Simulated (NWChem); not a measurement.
```
                     SMILES          formula       geometry optimised at
-  ------------------------  ---------------  --------------------------
A             [SiH3]C1=CCO1          C3H6OSi  B3LYP/6-31G* (spherical d)
B  [NH]=[Mo](=[O])([F])[Cl]         MoNHOClF               PBE0/def2-SVP
C              [OH][Pb][SH]  PbH2SO, singlet               PBE0/def2-SVP
D  [W]([Cl])([F])(=[S])=[S]           WS2ClF               PBE0/def2-SVP
```

Task: Rank by dipole moment, lowest first, as NWChem gives it at PW91/def2-SVP; def2 core potentials past Kr. Flexible species stand in one conformer each, which need not be the lowest.

Result: D (0.84 D), A (1.38 D), B (1.76 D), C (2.27 D)
